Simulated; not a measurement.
Nudged elastic band run: FGeH$_{6}$N$_{2}$P

Input file:

```yaml
crystal:
  periodic: [false, false, false]
  atoms:
    - { symbol: "N", position_ang: [-1.286699, 0.981899, 0.493302] }
    - { symbol: P, position_ang: [0.409855, 0.820917, 0.678091] }
    - { symbol: "N", position_ang: [0.802444, -0.68255, 1.408568] }
    - { symbol: Ge, position_ang: [0.685194, 0.06759, -1.484286] }
    - { symbol: F, position_ang: [-0.547878, -1.194851, -1.602027] }
    - { symbol: H, position_ang: [-1.785231, 1.468641, 1.230728] }
    - { symbol: H, position_ang: [-1.823782, 0.207925, 0.108183] }
    - { symbol: H, position_ang: [0.310312, -1.524312, 1.116705] }
    - { symbol: H, position_ang: [0.944847, -0.664241, 2.413504] }
    - { symbol: H, position_ang: [2.024903, -0.635826, -1.770016] }
    - { symbol: H, position_ang: [0.331335, 1.097808, -2.572151] }
basis:
  gaussian: { orbitals: def2-SVP }
hamiltonian:
  xc: pbe0
  dispersion: d4
neb:
  order_check: false
  images: 9
  f_tol: 0.05
  max_iterations: 60
  final_atoms:
    - { symbol: "N", position_ang: [-1.38704637, 1.26906982, 0.23032814] }
    - { symbol: P, position_ang: [0.08795529, 0.49792262, -0.00552828] }
    - { symbol: "N", position_ang: [0.51537222, -0.59671768, 1.1694748] }
    - { symbol: Ge, position_ang: [-0.0380238, -0.94125143, -2.0278098] }
    - { symbol: F, position_ang: [0.65391187, -2.25574064, -0.96598454] }
    - { symbol: H, position_ang: [-1.55512003, 1.79772618, 1.08135313] }
    - { symbol: H, position_ang: [-2.20158397, 0.73383924, -0.05668469] }
    - { symbol: H, position_ang: [0.70997696, -1.52649835, 0.78679357] }
    - { symbol: H, position_ang: [0.96978555, -0.35242383, 2.03986761] }
    - { symbol: H, position_ang: [1.36967876, -0.29360533, -2.44243836] }
    - { symbol: H, position_ang: [0.94039352, 1.6106794, 0.21122941] }
  initial_path:
    images:
      - { positions_ang: [[-1.286699, 0.981899, 0.493302], [0.409855, 0.820917, 0.678091], [0.802444, -0.68255, 1.408568], [0.685194, 0.06759, -1.484286], [-0.547878, -1.194851, -1.602027], [-1.785231, 1.468641, 1.230728], [-1.823782, 0.207925, 0.108183], [0.310312, -1.524312, 1.116705], [0.944847, -0.664241, 2.413504], [2.024903, -0.635826, -1.770016], [0.331335, 1.097808, -2.572151]] }
      - { positions_ang: [[-1.31002717, 0.91743865, 0.4790744], [0.39517009, 0.80226402, 0.60559222], [0.7437878, -0.70174946, 1.37827286], [0.64527227, -0.01244821, -1.52915267], [-0.56709474, -1.30686203, -1.61669298], [-1.77056168, 1.37944193, 1.25885939], [-1.81391474, 0.45567739, 0.03911676], [0.56601655, -1.42446034, 1.13256172], [0.82949247, -0.63343918, 2.3925203], [1.99353673, -0.66854591, -1.80884814], [0.35362242, 1.13568315, -2.31070286]] }
      - { positions_ang: [[-1.33335534, 0.8529783, 0.4648468], [0.38048517, 0.78361105, 0.53309344], [0.6851316, -0.72094892, 1.34797773], [0.60535055, -0.09248643, -1.57401934], [-0.58631148, -1.41887306, -1.63135897], [-1.75589235, 1.29024286, 1.28699078], [-1.80404748, 0.70342977, -0.02994947], [0.82172111, -1.32460868, 1.14841844], [0.71413794, -0.60263736, 2.3715366], [1.96217045, -0.70126582, -1.84768029], [0.37590984, 1.17355829, -2.04925471]] }
      - { positions_ang: [[-1.35668351, 0.78851795, 0.4506192], [0.36580026, 0.76495807, 0.46059466], [0.6264754, -0.74014839, 1.31768259], [0.56542882, -0.17252464, -1.61888602], [-0.60552823, -1.53088408, -1.64602495], [-1.74122303, 1.20104379, 1.31512218], [-1.79418022, 0.95118216, -0.09901571], [1.07742566, -1.22475702, 1.16427516], [0.59878341, -0.57183554, 2.3505529], [1.93080418, -0.73398573, -1.88651243], [0.39819726, 1.21143344, -1.78780657]] }
      - { positions_ang: [[-1.38001168, 0.7240576, 0.4363916], [0.35111535, 0.74630509, 0.38809588], [0.5678192, -0.75934785, 1.28738745], [0.5255071, -0.25256285, -1.66375269], [-0.62474497, -1.64289511, -1.66069094], [-1.7265537, 1.11184472, 1.34325357], [-1.78431296, 1.19893454, -0.16808194], [1.33313021, -1.12490536, 1.18013187], [0.48342888, -0.54103372, 2.3295692], [1.8994379, -0.76670564, -1.92534458], [0.42048468, 1.24930858, -1.52635843]] }
      - { positions_ang: [[-1.40333985, 0.65959725, 0.422164], [0.33643043, 0.72765212, 0.31559709], [0.509163, -0.77854731, 1.25709231], [0.48558537, -0.33260106, -1.70861936], [-0.64396171, -1.75490614, -1.67535692], [-1.71188438, 1.02264565, 1.37138496], [-1.7744457, 1.44668693, -0.23714818], [1.58883476, -1.02505371, 1.19598859], [0.36807435, -0.5102319, 2.30858551], [1.86807163, -0.79942554, -1.96417672], [0.4427721, 1.28718373, -1.26491028]] }
      - { positions_ang: [[-1.40008115, 0.78149176, 0.38379683], [0.2867354, 0.68170622, 0.25137202], [0.51040484, -0.74218139, 1.23956881], [0.38086354, -0.45433114, -1.77245745], [-0.384387, -1.85507304, -1.53348244], [-1.68053151, 1.17766175, 1.31337859], [-1.85987335, 1.30411739, -0.20105548], [1.4130632, -1.12534263, 1.11414959], [0.48841659, -0.47867029, 2.25484193], [1.76839305, -0.6982615, -2.05982905], [0.54229638, 1.35188286, -0.96968235]] }
      - { positions_ang: [[-1.39682246, 0.90338628, 0.34542965], [0.23704038, 0.63576032, 0.18714694], [0.51164669, -0.70581546, 1.22204531], [0.2761417, -0.57606121, -1.83629554], [-0.12481228, -1.95523994, -1.39160797], [-1.64917864, 1.33267786, 1.25537223], [-1.94530101, 1.16154785, -0.16496278], [1.23729164, -1.22563156, 1.03231058], [0.60875883, -0.44710867, 2.20109835], [1.66871448, -0.59709746, -2.15548138], [0.64182067, 1.416582, -0.67445441]] }
      - { positions_ang: [[-1.39356376, 1.02528079, 0.30706248], [0.18734535, 0.58981442, 0.12292187], [0.51288853, -0.66944953, 1.20452181], [0.17141987, -0.69779129, -1.90013362], [0.13476244, -2.05540684, -1.24973349], [-1.61782577, 1.48769397, 1.19736586], [-2.03072866, 1.01897831, -0.12887009], [1.06152008, -1.32592049, 0.95047158], [0.72910107, -0.41554706, 2.14735477], [1.56903591, -0.49593342, -2.2511337], [0.74134495, 1.48128113, -0.37922647]] }
      - { positions_ang: [[-1.39030507, 1.1471753, 0.26869531], [0.13765032, 0.54386852, 0.05869679], [0.51413038, -0.6330836, 1.1869983], [0.06669804, -0.81952136, -1.96397171], [0.39433715, -2.15557374, -1.10785901], [-1.5864729, 1.64271008, 1.1393595], [-2.11615632, 0.87640878, -0.09277739], [0.88574852, -1.42620942, 0.86863258], [0.84944331, -0.38398544, 2.09361119], [1.46935734, -0.39476937, -2.34678603], [0.84086923, 1.54598027, -0.08399853]] }
      - { positions_ang: [[-1.38704637, 1.26906982, 0.23032814], [0.08795529, 0.49792262, -0.00552828], [0.51537222, -0.59671768, 1.1694748], [-0.0380238, -0.94125143, -2.0278098], [0.65391187, -2.25574064, -0.96598454], [-1.55512003, 1.79772618, 1.08135313], [-2.20158397, 0.73383924, -0.05668469], [0.70997696, -1.52649835, 0.78679357], [0.96978555, -0.35242383, 2.03986761], [1.36967876, -0.29360533, -2.44243836], [0.94039352, 1.6106794, 0.21122941]] }
```

Run as:

```bash
$ dft run input.yaml --threads 2 --pin off --max-ram 3072MiB --backend cpu --events-out ev --progress --plain --runs-dir out
```

Output, in part (warnings, iteration lines, the closing report on the highest movable image, with atoms numbered from 0):

```
NEB end point (image 0): max|allowed force component| = 1.812e-2 eV/Å (the criterion of neb.relax_end_points is 1.000e-2)
NEB end point (image 10): max|allowed force component| = 1.298e-2 eV/Å (the criterion of neb.relax_end_points is 1.000e-2)
NEB iter   1: max|band force component| = 5.862e1 eV/Å  barrier→ = 13.7407 eV  barrier← = 13.4521 eV  Δτ_max = 0.2000 Å  (314 SCF iters)
NEB iter   2: max|band force component| = 5.834e0 eV/Å  barrier→ = 3.4527 eV  barrier← = 3.1641 eV  Δτ_max = 0.2000 Å  (313 SCF iters)
NEB iter   3: max|band force component| = 2.992e0 eV/Å  barrier→ = 3.2598 eV  barrier← = 2.9712 eV  Δτ_max = 0.2000 Å  (281 SCF iters)
NEB iter   4: max|band force component| = 1.946e0 eV/Å  barrier→ = 2.8417 eV  barrier← = 2.5531 eV  Δτ_max = 0.2000 Å  (271 SCF iters)
NEB iter   5: max|band force component| = 1.465e0 eV/Å  barrier→ = 2.5567 eV  barrier← = 2.2681 eV  Δτ_max = 0.1985 Å  (270 SCF iters)
NEB iter   6: max|band force component| = 1.023e0 eV/Å  barrier→ = 2.2876 eV  barrier← = 1.9990 eV  Δτ_max = 0.1982 Å  (264 SCF iters)
NEB iter   7: max|band force component| = 7.445e-1 eV/Å  barrier→ = 2.1761 eV  barrier← = 1.8875 eV  Δτ_max = 0.2000 Å  (267 SCF iters)
NEB iter   8: max|band force component| = 8.387e-1 eV/Å  barrier→ = 2.0310 eV  barrier← = 1.7424 eV  Δτ_max = 0.0997 Å  (266 SCF iters)
NEB iter   9: max|band force component| = 6.801e-1 eV/Å  barrier→ = 1.9948 eV  barrier← = 1.7062 eV  Δτ_max = 0.0999 Å  (267 SCF iters)
NEB iter  10: max|band force component| = 5.284e-1 eV/Å  barrier→ = 1.9400 eV  barrier← = 1.6513 eV  Δτ_max = 0.1003 Å  (268 SCF iters)
NEB iter  11: max|band force component| = 1.270e0 eV/Å  barrier→ = 1.8379 eV  barrier← = 1.5493 eV  CI = image 5  Δτ_max = 0.1017 Å  (269 SCF iters)
NEB iter  12: max|band force component| = 1.131e0 eV/Å  barrier→ = 1.9901 eV  barrier← = 1.7015 eV  CI = image 5  Δτ_max = 0.2000 Å  (264 SCF iters)
NEB iter  13: max|band force component| = 7.467e-1 eV/Å  barrier→ = 2.2080 eV  barrier← = 1.9194 eV  CI = image 5  Δτ_max = 0.2000 Å  (266 SCF iters)
NEB iter  14: max|band force component| = 6.363e-1 eV/Å  barrier→ = 2.3129 eV  barrier← = 2.0243 eV  CI = image 5  Δτ_max = 0.1997 Å  (264 SCF iters)
NEB iter  15: max|band force component| = 4.664e-1 eV/Å  barrier→ = 2.2802 eV  barrier← = 1.9916 eV  CI = image 5  Δτ_max = 0.1636 Å  (266 SCF iters)
NEB iter  16: max|band force component| = 3.380e-1 eV/Å  barrier→ = 2.2688 eV  barrier← = 1.9801 eV  CI = image 5  Δτ_max = 0.1294 Å  (267 SCF iters)
NEB iter  17: max|band force component| = 3.303e-1 eV/Å  barrier→ = 2.2526 eV  barrier← = 1.9640 eV  CI = image 5  Δτ_max = 0.1980 Å  (265 SCF iters)
NEB iter  18: max|band force component| = 5.907e-1 eV/Å  barrier→ = 2.2406 eV  barrier← = 1.9520 eV  CI = image 5  Δτ_max = 0.1012 Å  (269 SCF iters)
NEB iter  19: max|band force component| = 2.680e-1 eV/Å  barrier→ = 2.2306 eV  barrier← = 1.9420 eV  CI = image 5  Δτ_max = 0.1812 Å  (265 SCF iters)
NEB iter  20: max|band force component| = 5.390e-1 eV/Å  barrier→ = 2.2282 eV  barrier← = 1.9396 eV  CI = image 5  Δτ_max = 0.0997 Å  (267 SCF iters)
NEB iter  21: max|band force component| = 2.470e-1 eV/Å  barrier→ = 2.2273 eV  barrier← = 1.9387 eV  CI = image 5  Δτ_max = 0.1899 Å  (266 SCF iters)
NEB iter  22: max|band force component| = 6.537e-1 eV/Å  barrier→ = 2.2270 eV  barrier← = 1.9384 eV  CI = image 5  Δτ_max = 0.1022 Å  (264 SCF iters)
NEB iter  23: max|band force component| = 1.092e-1 eV/Å  barrier→ = 2.2269 eV  barrier← = 1.9383 eV  CI = image 5  Δτ_max = 0.1135 Å  (264 SCF iters)
NEB iter  24: max|band force component| = 5.871e-1 eV/Å  barrier→ = 2.2269 eV  barrier← = 1.9383 eV  CI = image 5  Δτ_max = 0.0567 Å  (239 SCF iters)
NEB iter  25: max|band force component| = 1.756e-1 eV/Å  barrier→ = 2.2268 eV  barrier← = 1.9382 eV  CI = image 5  Δτ_max = 0.0487 Å  (230 SCF iters)
NEB iter  26: max|band force component| = 7.374e-2 eV/Å  barrier→ = 2.2268 eV  barrier← = 1.9382 eV  CI = image 5  Δτ_max = 0.0340 Å  (226 SCF iters)
NEB iter  27: max|band force component| = 4.895e-2 eV/Å  barrier→ = 2.2268 eV  barrier← = 1.9382 eV  CI = image 5  Δτ_max = 0.0000 Å  (475 SCF iters)
Total energy: -71569.91548307 eV, -2630.1458821719 hartree
Atom 0 at    -1.250616     0.724990     0.685017 Å, force     0.001035     0.000551     0.000440 eV/Å
Atom 1 at     0.278036     0.117052     0.238128 Å, force    -0.001836    -0.000534    -0.001395 eV/Å
Atom 2 at     0.719144    -0.309595     1.811086 Å, force     0.001977     0.000192     0.000301 eV/Å
Atom 3 at     0.142574    -0.461877    -1.982424 Å, force     0.000369     0.000548     0.000757 eV/Å
Atom 4 at    -0.598888    -1.649503    -3.078866 Å, force    -0.000005    -0.000051     0.000041 eV/Å
Atom 5 at    -1.201410     1.561434     1.263953 Å, force    -0.000348    -0.000333     0.000196 eV/Å
Atom 6 at    -1.879281     0.870221    -0.099924 Å, force    -0.000001    -0.000259    -0.000456 eV/Å
Atom 7 at     1.634271    -0.717045     1.964542 Å, force    -0.000041    -0.000002     0.000638 eV/Å
Atom 8 at     0.016298    -0.550801     2.504887 Å, force    -0.000952    -0.000046    -0.000306 eV/Å
Atom 9 at     1.671724    -0.790419    -2.074565 Å, force    -0.000377     0.000013    -0.000103 eV/Å
Atom 10 at     0.533448     1.148545    -1.211233 Å, force     0.000179    -0.000078    -0.000112 eV/Å
Dipole moment:     0.037051     0.381828     0.934120 e Å
```

The run converged. The profile has 2 maxima (images 1, 5) with wells between them (image 3): this band takes more than one step, which may be the mechanism or a detour left from its start path. Neighbouring images differ by up to 1.5 eV, so the band resolves the path poorly. A vibrational analysis at the climbing image gives one clearly imaginary mode, 805i cm⁻¹: a first-order saddle point. The orbitals stay closed-shell, which can raise the energy where a bond breaks towards radicals; this wasn't checked here.

Final band (atoms are numbered from 1 in the order of the input):

| image | path coordinate (Å) | energy (kJ/mol) | Ge4–H11 (Å) | P2–H11 (Å) |
| --- | --- | --- | --- | --- |
| 0 | 0.00 | 0.0 | 1.54 | 3.26 |
| 1 | 1.47 | 22.5 | 1.54 | 3.28 |
| 2 | 2.95 | 21.4 | 1.55 | 3.32 |
| 3 | 4.42 | 7.8 | 1.54 | 3.13 |
| 4 | 5.89 | 65.6 | 1.55 | 2.75 |
| 5 | 7.36 | 214.9 | 1.83 | 1.80 |
| 6 | 8.59 | 80.8 | 2.64 | 1.44 |
| 7 | 9.82 | 70.2 | 3.07 | 1.43 |
| 8 | 11.05 | 46.2 | 3.38 | 1.42 |
| 9 | 12.28 | 31.5 | 3.54 | 1.42 |
| 10 | 13.51 | 27.8 | 3.53 | 1.42 |

The run took 17 min on 2 threads of Arm Neoverse V1 (shared host), peak memory 0.33 GiB.
